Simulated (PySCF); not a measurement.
Cartesian coordinates in Å; atom numbers follow the order of the lines, from 1:
```xyz
25

C     3.4396    0.9163    0.1325
C     2.1166    0.7632    0.1883
C     1.2720    0.1847   -0.9101
N     0.5186   -0.9793   -0.4896
C     1.3127   -2.1394   -0.1705
Si   -1.1986   -1.0284   -0.7279
N    -1.9043    0.3987   -0.0450
C    -2.9460    1.1606   -0.6804
C    -1.6404    0.7671    1.3220
H     4.0102    0.6153   -0.7530
H     4.0035    1.3526    0.9613
H     1.5716    1.0639    1.0921
H     0.5521    0.9551   -1.2387
H     1.9163   -0.0473   -1.7832
H     1.8809   -2.5172   -1.0444
H     0.6668   -2.9557    0.1852
H     2.0477   -1.9193    0.6239
H    -1.6652   -1.0038   -2.1537
H    -1.6074   -2.3307   -0.1065
H    -3.9276    1.0404   -0.1794
H    -3.0680    0.8485   -1.7282
H    -2.7105    2.2425   -0.6775
H    -1.3547    1.8337    1.4038
H    -2.5177    0.6112    1.9816
H    -0.8056    0.1716    1.7217
```

Geometry: PBE0-D3(BJ)/def2-SVP; GIAO absolute shieldings from PySCF 2.14, gas phase, non-relativistic, averaged over equivalent atoms.

At PBE0/pcSseg-1 (240 basis functions, 51 s wall time on 1 thread of an Arm Neoverse V1, shared host):
```tsv
atoms	σ (ppm)
C2	35.8
C1	59.2
C3	130.0
C8/C9	146.0
C5	149.8
N4	226.7
N7	237.1
Si6	371.7
H12	25.35
H10	25.81
H11	25.86
H18/H19	26.57
H13/H14	28.03
H20/H21/H22/H23/H24/H25	28.71
H15/H16/H17	28.79
```

Q: What do these become at HF/pcSseg-1?

A: 
| atoms | σ at HF/pcSseg-1 | change |
| --- | --- | --- |
| C2 | 42.3 | +6.5 |
| C1 | 66.8 | +7.6 |
| C3 | 143.6 | +13.6 |
| C8/C9 | 156.1 | +10.1 |
| C5 | 159.8 | +10.0 |
| N4 | 252.2 | +25.5 |
| N7 | 261.2 | +24.1 |
| Si6 | 415.9 | +44.2 |
| H12 | 25.79 | +0.44 |
| H10 | 26.32 | +0.51 |
| H11 | 26.39 | +0.53 |
| H18/H19 | 27.61 | +1.04 |
| H13/H14 | 28.75 | +0.72 |
| H20/H21/H22/H23/H24/H25 | 29.30 | +0.59 |
| H15/H16/H17 | 29.38 | +0.59 |

The largest change is at Si6 (silicon bonded to 2 N, 2 H). Cost: 240 basis functions, 27 s wall time on 1 thread of an Arm Neoverse V1, shared host. The order of the carbon signals is the same at both levels.
